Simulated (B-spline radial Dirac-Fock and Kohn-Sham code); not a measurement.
**Scattering functions of Db³⁰⁺**

System: the Db³⁰⁺ ion, [Xe] 4f14 5d7 (predicted ground configuration).

These are calculated numbers from a radial B-spline solver; the model is Dirac-Fock orbitals of the configuration average with a finite nucleus. f₀ is the Fourier transform of the spherical electron density, S the Waller-Hartree incoherent function, and s = sin θ/λ. The electron scattering factor follows from the Mott-Bethe formula f_e = 0.023934 Å⁻¹·(Z − f₀)/s².

| s (Å⁻¹) | f₀ | S | f_e (Å) |
| --- | --- | --- | --- |
| 0 | 75.000 | 0.000 | – |
| 0.06 | 74.771 | 0.186 | 200.970 |
| 0.07 | 74.689 | 0.253 | 148.053 |
| 0.08 | 74.595 | 0.330 | 113.707 |
| 0.1 | 74.368 | 0.512 | 73.314 |
| 0.12 | 74.094 | 0.732 | 51.369 |
| 0.14 | 73.772 | 0.989 | 38.134 |
| 0.17 | 73.202 | 1.437 | 26.334 |
| 0.2 | 72.534 | 1.956 | 19.426 |
| 0.24 | 71.499 | 2.744 | 13.920 |
| 0.29 | 69.994 | 3.856 | 9.962 |
| 0.34 | 68.286 | 5.076 | 7.601 |
| 0.41 | 65.623 | 6.896 | 5.607 |
| 0.49 | 62.306 | 9.049 | 4.256 |
| 0.58 | 58.402 | 11.469 | 3.315 |
| 0.7 | 53.212 | 14.605 | 2.530 |
| 0.84 | 47.561 | 18.102 | 1.948 |
| 1 | 41.949 | 21.887 | 1.509 |
| 1.2 | 36.257 | 26.222 | 1.143 |
| 1.43 | 31.133 | 30.514 | 0.865 |
| 1.71 | 26.193 | 34.816 | 0.645 |
| 2.05 | 21.471 | 39.187 | 0.476 |
| 2.45 | 17.493 | 43.689 | 0.349 |

f₀ starts at the number of electrons, 75, and has fallen to half at s ≈ 1.16 Å⁻¹. The sum of ⟨r²⟩ over the electrons is 8.640 bohr². For an ion f_e diverges as s goes to zero, because of the net charge.
